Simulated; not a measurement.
The gradient vanishes at this geometry of SnH3(NH2) (point group Cs).

```xyz
7

Sn     0.0652     0.7313     0.2144
H      1.6894     1.0688     0.6597
H     -0.3615     1.6517    -1.1894
H     -1.0367     1.0688     1.4882
N     -0.0173    -1.3116    -0.0568
H     -0.9570    -1.6046    -0.3367
H      0.6078    -1.6046    -0.8122
```
Charge 0, spin multiplicity 1.

Problem. Is this stationary point a minimum or a saddle point for PBE/def2-TZVP with def2 ECPs, restricted as run? Give the evidence from the Hessian.

Solution. Minimum. Modes (cm⁻¹): 130, 445, 451, 534, 645, 683, 690, 691, 866, 1524, 1822, 1881, 1892, 3401, 3492.
